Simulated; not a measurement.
Species: No38+. Configuration: [Kr] 4d10 4f14 5s2 5p2. Method: scalar-relativistic Kohn-Sham, PBE, spin-unpolarised, spherical densities, point nucleus; computed with a radial shooting solver on a logarithmic mesh with Libxc functionals.

Normalised radial functions P(r) = r R(r), r in bohr:

```
   r/bohr * 5p (the largest magnitude, 1.59, reaches the edge; | marks zero)
 0.001217                             *
 0.001585                             *
 0.002048                             |*
 0.002645                             |*
 0.003444                             |*
 0.004449                             | *
 0.005747                             | *
 0.007483                             |  *
 0.009666                             |    *
  0.01249                             |     *
  0.01626                             |       *
    0.021                             |        *
  0.02713                             |        *
  0.03533                             |      *
  0.04563                             |  *
  0.05895                         *   |
  0.07676                   *         |
  0.09915                *            |
   0.1291                       *     |
   0.1668                             |      *
   0.2154                             |                *
   0.2805                             |            *
   0.3624                       *     |
   0.4681     *                       |
   0.6095  *                          |
   0.7873             *               |
    1.017                        *    |
    1.324                            *|
    1.711                             *
```

5p: eigenvalue -1398.7 eV, 3 radial nodes at r = 0.0518, 0.147, 0.338 bohr, <r> = 0.552 bohr, 90 % of the charge inside 0.771 bohr.

The run behind this needed 0.14 s of wall time on one thread (processor not recorded).
